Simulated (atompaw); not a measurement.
# Cutoff test, nobelium, PAW (atompaw)

| Item | Value |
| --- | --- |
| Element | No |
| Generator | atompaw 4.2.0.5 |
| Type | PAW |
| Functional | LDA (PW92) |
| Relativity | scalar-relativistic |
| Frozen core | [Xe] 4f14 5d10 5f13 |
| Valence charge | 11 |
| Reference configuration | 6s2 6p6 6d1 7s1 7p0 (charge +1) |
| Partial waves | 6s (bound): rc 1.55 bohr; 7s (bound): rc 1.90 bohr; 6p (bound): rc 1.95 bohr; 7p (bound, empty): rc 2.40 bohr; 6d (bound): rc 2.40 bohr; 6d channel at 1.35 Ry: rc 2.40 bohr |
| Local potential | ultrasoft scheme with l = 3 at -0.5 Ry, radius 2.35 bohr |
| Core correction | smooth core density matched at 2.26 bohr |
| Augmentation charge | gaussian compensation charge, radius 2.30 bohr; PAW radius 2.40 bohr; waves and projectors: custom rrkj gramschmidtortho |

The pseudo-atom Hamiltonian at the reference potential is diagonalised in spherical Bessel functions j_l(qr) that vanish at 20 bohr, with q² up to the cutoff. All-electron valence levels (Ry): 6s -5.5764, 7s -0.8169, 6p -2.6709, 7p -0.4262, 6d -0.5685.

Task: How do the lowest levels (Ry) of each channel move with the cutoff, and are there ghosts?

Result:

```csv
cutoff (Ry),s #1,s #2,p #1,p #2,d #1,d #2,f #1,Σ f·Δε (mRy)
8,-5.2943,-0.6837,-2.5855,-0.3801,-0.5299,-0.1352,-0.0688,1248.1
12,-5.4930,-0.7555,-2.6393,-0.3929,-0.5623,-0.1402,-0.0689,423.9
15,-5.5425,-0.7856,-2.6595,-0.4085,-0.5669,-0.1410,-0.0689,168.8
21,-5.5745,-0.8139,-2.6701,-0.4249,-0.5683,-0.1414,-0.0689,11.7
25,-5.5759,-0.8160,-2.6704,-0.4259,-0.5684,-0.1414,-0.0689,5.1
35,-5.5762,-0.8168,-2.6708,-0.4261,-0.5685,-0.1414,-0.0689,1.4
40,-5.5762,-0.8168,-2.6708,-0.4262,-0.5685,-0.1414,-0.0689,0.8
50,-5.5764,-0.8169,-2.6708,-0.4262,-0.5685,-0.1414,-0.0689,0.4
400,-5.5765,-0.8169,-2.6709,-0.4262,-0.5685,-0.1414,-0.0689,0.0
```

Result: no extra level below or beside the all-electron valence levels (s, p, d, f tested); 10 mRy is reached at 25 Ry and 1 mRy at 40 Ry.

Timing: the atompaw run behind this took 14 s of wall time on one thread (processor not recorded).
